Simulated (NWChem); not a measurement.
System: Al2H6; SMILES of its parts [AlH3].[AlH3]

```xyz
8

Al     0.0000     1.3158     0.0000
Al     0.0000    -1.3158     0.0000
H      0.0000     0.0000     1.1491
H      1.4223     2.0025     0.0000
H     -1.4223     2.0025     0.0000
H      0.0000     0.0000    -1.1491
H      1.4223    -2.0025     0.0000
H     -1.4223    -2.0025     0.0000
```
Atoms are numbered in this order, from 1.

Computed with NWChem. All runs use the structure optimised with B3LYP/6-31G* (spherical d). Ions are spin-unrestricted doublets at the neutral geometry; other ion states weren't tried. Functional: LC-ωPBE (HJS hole) with def2-SVP; rows give the range parameter ω in 1/bohr.

Problem. At which range parameter does −ε(HOMO) equal the ΔSCF ionisation energy (optimal tuning)?

Solution. about 0.47 per bohr, by linear interpolation in these runs:
```
range parameter (1/bohr)  vertical ionisation energy, ΔSCF (eV)  −ε(HOMO) (eV)  ΔSCF minus −ε(HOMO) (eV)
------------------------  -------------------------------------  -------------  ------------------------
0.10                                                      10.26           8.82                      1.44
0.20                                                      10.69           9.99                      0.70
0.35                                                      11.36          11.19                      0.17
0.40                                                      11.53          11.46                      0.07
0.80                                                      12.07          12.43                     -0.36
```
